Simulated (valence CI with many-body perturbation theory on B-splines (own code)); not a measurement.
## Rf LIV: M1 decay

Level of theory: valence CI with perturbative core correlation (CI+MBPT): five valence electrons over a frozen Dirac-Fock core [Kr] 4d10, a basis of 7 s, 7 p, 7 d, 7 f, 4 g, 2 h functions for each j, with the one-electron correlation potential Σ1, the two-electron term Σ2, the three-electron term Σ3, Breit, model QED; selected CI, second order for the rest, scaled by the run's own slope (own B-spline code, finite nucleus).

No measured spectrum was set against this ion. As an estimate, large intervals hold to a few tenths of a per cent, small ones and those within an open d or f shell to about a per cent. Among the levels kept, up to 480 cm⁻¹ of a level comes from second order outside the variational space, and about a tenth of that is noise between levels of different J, which matters for small intervals. Only levels of the ground parity were solved; by the run's estimate the other parity begins above the list, which can be wrong where configurations are misplaced. The start configuration was taken from a lighter ion of the sequence.

Lines 1 to 50 of 120 in falling wavelength, among levels below 70.718 eV, chosen from the decays that carry over 1 % of a level's rate. Wavelengths and rates use the calculated energies. S is in atomic units (e²a₀⁴ for E2 and M2, e²a₀⁶ for E3), for M1 in squared Bohr magnetons. Weak lines are less certain than strong ones. Lines between different terms over intervals too small for the method are left out, as are lines whose strength nearly cancels. Where a level lies close to another of its J and parity, the split of strength between their lines is uncertain.

Levels are named by their leading jj configuration (3d3/2^4 stands for four electrons in 3d with j = 3/2), which in mixed levels can hold well under half, so a name can repeat and another be missing. Letters in brackets count levels of one name in rising energy.

```
λ vac (Å)                         Upper                         Lower  Type   A (s⁻¹)  S (a.u.)
1.386e+05      (4f5/2^3 4f7/2^2) J=21/2      (4f5/2^3 4f7/2^2) J=19/2    M1  3.08e-03  6.68e+00
    16800        (4f5/2^4 4f7/2) J=13/2    (4f5/2^4 4f7/2) J=11/2 [a]    M1  2.68e+00  6.60e+00
    10510  (4f5/2^3 4f7/2^2) J=17/2 [b]  (4f5/2^3 4f7/2^2) J=15/2 [b]    M1  7.34e+00  5.69e+00
     7724    (4f5/2^4 4f7/2) J=11/2 [a]     (4f5/2^4 4f7/2) J=9/2 [a]    M1  3.46e+01  7.10e+00
     5557         (4f5/2^4 4f7/2) J=1/2     (4f5/2^4 4f7/2) J=3/2 [a]    M1  2.62e+02  3.34e+00
     4678     (4f5/2^4 4f7/2) J=3/2 [b]     (4f5/2^4 4f7/2) J=5/2 [b]    M1  9.36e+01  1.42e+00
     4145     (4f5/2^4 4f7/2) J=9/2 [b]     (4f5/2^4 4f7/2) J=7/2 [b]    M1  2.35e+02  6.19e+00
     3672        (4f5/2^4 4f7/2) J=13/2        (4f5/2^4 4f7/2) J=15/2    M1  1.76e+02  4.53e+00
     3381    (4f5/2^4 4f7/2) J=11/2 [b]     (4f5/2^4 4f7/2) J=9/2 [b]    M1  2.59e+02  4.46e+00
     3163      (4f5/2^3 4f7/2^2) J=19/2  (4f5/2^3 4f7/2^2) J=17/2 [a]    M1  4.20e+02  9.84e+00
     2586  (4f5/2^3 4f7/2^2) J=17/2 [b]  (4f5/2^3 4f7/2^2) J=17/2 [a]    M1  1.50e+01  1.73e-01
     2381     (4f5/2^4 4f7/2) J=5/2 [b]     (4f5/2^4 4f7/2) J=7/2 [b]    M1  6.82e+02  2.05e+00
     2196     (4f5/2^4 4f7/2) J=9/2 [b]    (4f5/2^4 4f7/2) J=11/2 [a]    M1  3.56e+02  1.40e+00
     1853     (4f5/2^4 4f7/2) J=9/2 [a]     (4f5/2^4 4f7/2) J=7/2 [a]    M1  3.43e+03  8.09e+00
     1799  (4f5/2^3 4f7/2^2) J=17/2 [b]  (4f5/2^3 4f7/2^2) J=15/2 [a]    M1  1.29e+01  5.03e-02
     1717  (4f5/2^3 4f7/2^2) J=13/2 [c]  (4f5/2^3 4f7/2^2) J=11/2 [a]    M1  1.70e+03  4.47e+00
     1710     (4f5/2^4 4f7/2) J=9/2 [b]     (4f5/2^4 4f7/2) J=9/2 [a]    M1  4.66e+02  8.63e-01
     1457   (4f5/2^3 4f7/2^2) J=9/2 [c]   (4f5/2^3 4f7/2^2) J=9/2 [a]    M1  1.82e+03  2.09e+00
     1446    (4f5/2^4 4f7/2) J=11/2 [b]        (4f5/2^4 4f7/2) J=13/2    M1  1.24e+03  1.66e+00
     1373   (4f5/2^3 4f7/2^2) J=5/2 [c]   (4f5/2^3 4f7/2^2) J=3/2 [a]    M1  4.01e+03  2.31e+00
     1331    (4f5/2^4 4f7/2) J=11/2 [b]    (4f5/2^4 4f7/2) J=11/2 [a]    M1  5.39e+02  5.66e-01
     1325     (4f5/2^4 4f7/2) J=7/2 [b]     (4f5/2^4 4f7/2) J=5/2 [a]    M1  7.23e+03  4.99e+00
     1135    (4f5/2^4 4f7/2) J=11/2 [b]     (4f5/2^4 4f7/2) J=9/2 [a]    M1  4.15e+02  2.70e-01
     1133  (4f5/2^3 4f7/2^2) J=15/2 [c]  (4f5/2^3 4f7/2^2) J=15/2 [a]    M1  2.03e+03  1.75e+00
     1132     (4f5/2^4 4f7/2) J=7/2 [b]     (4f5/2^4 4f7/2) J=7/2 [a]    M1  4.07e+03  1.75e+00
     1100   (4f5/2^3 4f7/2^2) J=9/2 [d]   (4f5/2^3 4f7/2^2) J=9/2 [a]    M1  2.77e+03  1.37e+00
    913.2     (4f5/2^4 4f7/2) J=5/2 [b]     (4f5/2^4 4f7/2) J=3/2 [a]    M1  4.86e+03  8.23e-01
    892.7  (4f5/2^3 4f7/2^2) J=13/2 [a]    (4f5/2^4 4f7/2) J=11/2 [b]    M1  2.86e+03  1.06e+00
    889.2     (4f5/2^4 4f7/2) J=9/2 [b]     (4f5/2^4 4f7/2) J=7/2 [a]    M1  3.33e+03  8.69e-01
    885.8     (4f5/2^4 4f7/2) J=3/2 [b]         (4f5/2^4 4f7/2) J=1/2    M1  5.11e+02  5.27e-02
    857.2   (4f5/2^3 4f7/2^2) J=7/2 [b]     (4f5/2^4 4f7/2) J=5/2 [b]    M1  5.38e+03  1.00e+00
    851.4     (4f5/2^4 4f7/2) J=5/2 [b]     (4f5/2^4 4f7/2) J=5/2 [a]    M1  3.75e+03  5.15e-01
    767.3     (4f5/2^4 4f7/2) J=5/2 [b]     (4f5/2^4 4f7/2) J=7/2 [a]    M1  3.03e+03  3.04e-01
    764.0     (4f5/2^4 4f7/2) J=3/2 [b]     (4f5/2^4 4f7/2) J=3/2 [a]    M1  7.89e+02  5.22e-02
    743.7  (4f5/2^3 4f7/2^2) J=11/2 [a]     (4f5/2^4 4f7/2) J=9/2 [b]    M1  7.06e+03  1.29e+00
    743.4   (4f5/2^3 4f7/2^2) J=7/2 [b]     (4f5/2^4 4f7/2) J=9/2 [b]    M1  7.20e+03  8.77e-01
    720.3     (4f5/2^4 4f7/2) J=3/2 [b]     (4f5/2^4 4f7/2) J=5/2 [a]    M1  6.61e+02  3.67e-02
    716.6   (4f5/2^3 4f7/2^2) J=9/2 [b]    (4f5/2^4 4f7/2) J=11/2 [b]    M1  8.74e+03  1.19e+00
    713.2   (4f5/2^3 4f7/2^2) J=3/2 [b]     (4f5/2^4 4f7/2) J=3/2 [b]    M1  1.85e+04  9.93e-01
    704.5   (4f5/2^3 4f7/2^2) J=5/2 [b]     (4f5/2^4 4f7/2) J=5/2 [b]    M1  1.28e+04  9.96e-01
    636.4   (4f5/2^3 4f7/2^2) J=7/2 [a]     (4f5/2^4 4f7/2) J=7/2 [b]    M1  2.06e+04  1.57e+00
    630.3   (4f5/2^3 4f7/2^2) J=7/2 [b]     (4f5/2^4 4f7/2) J=7/2 [b]    M1  1.52e+04  1.13e+00
    618.9   (4f5/2^3 4f7/2^2) J=3/2 [b]     (4f5/2^4 4f7/2) J=5/2 [b]    M1  2.86e+04  1.00e+00
    606.1   (4f5/2^3 4f7/2^2) J=7/2 [c]     (4f5/2^4 4f7/2) J=9/2 [b]    M1  3.26e+03  2.15e-01
    591.3   (4f5/2^3 4f7/2^2) J=9/2 [b]     (4f5/2^4 4f7/2) J=9/2 [b]    M1  7.19e+04  5.51e+00
    591.0  (4f5/2^3 4f7/2^2) J=15/2 [a]        (4f5/2^4 4f7/2) J=13/2    M1  2.64e+04  3.24e+00
    589.6   (4f5/2^3 4f7/2^2) J=9/2 [a]     (4f5/2^4 4f7/2) J=9/2 [a]    M1  4.01e+04  3.05e+00
    580.1  (4f5/2^3 4f7/2^2) J=11/2 [c]    (4f5/2^4 4f7/2) J=11/2 [b]    M1  1.24e+05  1.08e+01
    579.9   (4f5/2^3 4f7/2^2) J=9/2 [d]    (4f5/2^4 4f7/2) J=11/2 [b]    M1  1.37e+04  9.87e-01
    556.4   (4f5/2^3 4f7/2^2) J=9/2 [c]     (4f5/2^4 4f7/2) J=9/2 [b]    M1  3.06e+03  1.95e-01
```

Cost: the run behind this took 7.2 min (wall time) on one thread of Intel Xeon at 2.3 GHz. The host was shared with other jobs.
